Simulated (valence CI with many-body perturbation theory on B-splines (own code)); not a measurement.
**Fr LXXXIII: E2 decay**

Method: configuration interaction combined with many-body perturbation theory (CI+MBPT): three valence electrons over a frozen Dirac-Fock core [He], radial functions for each j: 11 s, 11 p, 10 d, 8 f, 5 g, 2 h, with the one-electron correlation potential Σ1, the two-electron term Σ2, the three-electron term Σ3, Breit, model QED; selected CI, second order for the rest, scaled by the run's own slope (own B-spline code, finite nucleus).

No measured spectrum was set against this ion. As an estimate, large intervals hold to a few tenths of a per cent, small ones and those within an open d or f shell to about a per cent.

Lines 51 to 82 of 82 in falling wavelength, among levels below 1797.5 Ry, chosen from the decays that carry over 1 % of a level's rate. Wavelengths and rates use the calculated energies. Electric multipoles are in the length gauge, E1 and E2 with the static RPA response of the core. Weak lines are less certain than strong ones. Lines between different terms over intervals too small for the method are left out, as are lines whose strength nearly cancels. The highest levels of a list are the least certain.

Levels are named by their leading jj configuration (3d3/2^4 stands for four electrons in 3d with j = 3/2), which in mixed levels can hold well under half, so a name can repeat and another be missing. Letters in brackets count levels of one name in rising energy.

```
λ vac (nm)                          Upper                       Lower  Type   A (s⁻¹)  Branch %
   0.07156  (2p1/2 2p3/2 3d5/2) J=7/2 [a]      (2s 2p1/2 2p3/2) J=5/2    E2  1.79e+12       1.3
   0.07149      (2p1/2 2p3/2 3d5/2) J=9/2      (2s 2p1/2 2p3/2) J=5/2    E2  3.32e+13      44.9
   0.07144      (2p3/2^2 3d5/2) J=5/2 [b]          (2s 2p3/2^2) J=1/2    E2  3.21e+13       1.3
   0.07138  (2p1/2 2p3/2 3d5/2) J=7/2 [a]  (2s 2p1/2 2p3/2) J=3/2 [a]    E2  3.00e+13      21.4
   0.07130          (2p3/2^2 3d5/2) J=9/2          (2s 2p3/2^2) J=5/2    E2  3.35e+13      28.2
   0.07130     (2s 2p3/2 3d5/2) J=7/2 [b]          (2s^2 2p3/2) J=3/2    E2  2.30e+13       2.6
   0.07130          (2p3/2^2 3d5/2) J=7/2          (2s 2p3/2^2) J=5/2    E2  2.11e+13      17.4
   0.06744             (2s^2 4p3/2) J=3/2          (2s^2 2p3/2) J=3/2    E2  1.57e+12       1.2
   0.06722          (2p1/2^2 4f7/2) J=7/2       (2p1/2^2 2p3/2) J=3/2    E2  1.86e+13       2.8
   0.06721     (2s 2p1/2 4f7/2) J=7/2 [b]  (2s 2p1/2 2p3/2) J=3/2 [b]    E2  1.09e+13       1.6
   0.06720         (2s 2p1/2 4f7/2) J=5/2      (2s 2p1/2 2p3/2) J=1/2    E2  1.29e+13       1.9
   0.06687         (2s 2p1/2 4f7/2) J=9/2      (2s 2p1/2 2p3/2) J=5/2    E2  1.79e+13       2.6
   0.06685     (2s 2p1/2 4f7/2) J=7/2 [a]  (2s 2p1/2 2p3/2) J=3/2 [a]    E2  1.31e+13       1.9
   0.06676             (2s^2 4f7/2) J=7/2          (2s^2 2p3/2) J=3/2    E2  1.81e+13       2.6
   0.06030          (2p1/2^2 5f7/2) J=7/2       (2p1/2^2 2p3/2) J=3/2    E2  1.26e+13       3.6
   0.06030     (2s 2p1/2 5f7/2) J=7/2 [b]  (2s 2p1/2 2p3/2) J=3/2 [b]    E2  7.24e+12       2.0
   0.06029         (2s 2p1/2 5f7/2) J=5/2      (2s 2p1/2 2p3/2) J=1/2    E2  8.54e+12       2.4
   0.06002         (2s 2p1/2 5f7/2) J=9/2      (2s 2p1/2 2p3/2) J=5/2    E2  1.26e+13       3.5
   0.06001     (2s 2p1/2 5f7/2) J=7/2 [a]  (2s 2p1/2 2p3/2) J=3/2 [a]    E2  9.33e+12       2.6
   0.05993             (2s^2 5f7/2) J=7/2          (2s^2 2p3/2) J=3/2    E2  1.27e+13       3.5
   0.05790         (2s 2p1/2 4p3/2) J=5/2          (2s 2p1/2^2) J=1/2    E2  1.86e+12       1.5
   0.05766             (2s^2 4p3/2) J=3/2          (2s^2 2p1/2) J=1/2    E2  2.29e+12       1.7
   0.05764     (2s 2p1/2 4f5/2) J=5/2 [a]          (2s 2p1/2^2) J=1/2    E2  7.28e+12       1.0
   0.05753     (2s 2p1/2 4f5/2) J=5/2 [b]          (2s 2p1/2^2) J=1/2    E2  1.05e+13       1.5
   0.05753         (2s 2p1/2 4f5/2) J=3/2          (2s 2p1/2^2) J=1/2    E2  1.80e+13       2.5
   0.05729             (2s^2 4f5/2) J=5/2          (2s^2 2p1/2) J=1/2    E2  1.43e+13       2.0
   0.05685          (2p1/2^2 4d3/2) J=3/2          (2s 2p1/2^2) J=1/2    E2  6.07e+12       1.2
   0.05243     (2s 2p1/2 5f5/2) J=5/2 [a]          (2s 2p1/2^2) J=1/2    E2  5.21e+12       1.4
   0.05234     (2s 2p1/2 5f5/2) J=5/2 [b]          (2s 2p1/2^2) J=1/2    E2  7.36e+12       2.0
   0.05234         (2s 2p1/2 5f5/2) J=3/2          (2s 2p1/2^2) J=1/2    E2  1.28e+13       3.4
   0.05230             (2s^2 5p3/2) J=3/2          (2s^2 2p1/2) J=1/2    E2  1.17e+12       1.1
   0.05214             (2s^2 5f5/2) J=5/2          (2s^2 2p1/2) J=1/2    E2  1.04e+13       2.8
```

Timing: the calculation behind this needed 94 s of wall time on one thread of Arm Neoverse V1. The host was shared, so the time is rough.
